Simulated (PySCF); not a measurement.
## Excitation energy of At⁺ by level of theory

At⁺ [Xe] 4f14 5d10 6s2 6p4 (3P) → At⁺ [Xe] 4f14 5d10 6s1 6p5 (3P), as a difference of total energies. All numbers are calculated (PySCF 2.14, scalar relativity by spin-free X2C-1e, in x2c-TZVPPall with one added diffuse shell each of s, p, d, f type (12s8p7d4f, 99 functions)). Correlated levels: valence: [Xe] 4f14 5d10 frozen. The calculations carry no spin-orbit coupling.

```csv
method,excitation energy (eV)
UHF,14.246
MP2 (valence),13.366
SCS-MP2 (valence),13.235
CCSD (valence),11.650
CCSD(T) (valence),10.574
```

Question: How much does correlation contribute at CCSD(T) (valence)?

Answer: 10.574 − (14.246) = -3.672 eV, measured against UHF.

Spin-orbit coupling is strong in these open shells (close to jj coupling). The scalar numbers leave it out and a first-order estimate fails, so it can dominate the gap to the real levels.

The coupled-cluster amplitudes are large for the upper state (T1 above 0.03 or a double amplitude above 0.15), so a single reference is strained.
